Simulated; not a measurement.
The numbers below are computed, except where a source is named.
Task: These are the eigenvalues of the occupied orbitals of an atom or ion with whole-number occupations (Ry). Level of theory: scalar-relativistic Kohn-Sham, MS2 meta-GGA, spin-polarised, spherical densities, finite nucleus; meta-GGA in the generalised Kohn-Sham scheme; Fermi nuclear charge, rms radius of each element as measured or else 0.836 A^(1/3) + 0.57 fm (a radial shooting solver on a logarithmic mesh with Libxc functionals).

1s down: -12491.98
1s up: -12491.98
2s up: -2488.687
2s down: -2488.682
2p up: -1928.198
2p down: -1928.193
3s up: -658.8088
3s down: -658.8088
3p up: -508.0086
3p down: -508.0076
3d up: -407.2505
3d down: -407.2461
4s up: -183.6015
4s down: -183.5942
4p up: -134.6714
4p down: -134.6659
4d up: -96.18487
4d down: -96.17814
4f up: -59.15701
4f down: -59.15072
5s up: -45.46689
5s down: -45.44739
5p up: -29.51522
5p down: -29.49867
5d up: -15.86253
5d down: -15.84803
6s up: -7.86698
6s down: -7.79726
6p up: -3.95851
6p down: -3.82795
5f up: -3.37086
5f down: -3.33634
7s up: -1.15403
6d up: -1.02668
7s down: -1.01309

Which element is it, and in what charge state? The configuration may be excited. Open shells, if any, are filled with parallel spins first.

Result: Z = 107, bohrium, charge +1: Bh+ in [Rn] 5f14 6d4 7s2. The list shows which subshells hold electrons but not how many an open one holds; the 1s level, -6246 hartree, gives Z - s = 111.8 by -(Z - s)^2/2, which with screening and relativity narrows Z to a few neighbours, and the depths of the outer levels then fix element, charge and occupations together.

Timing: the run behind this needed 0.35 s of wall time on one thread (processor not recorded).
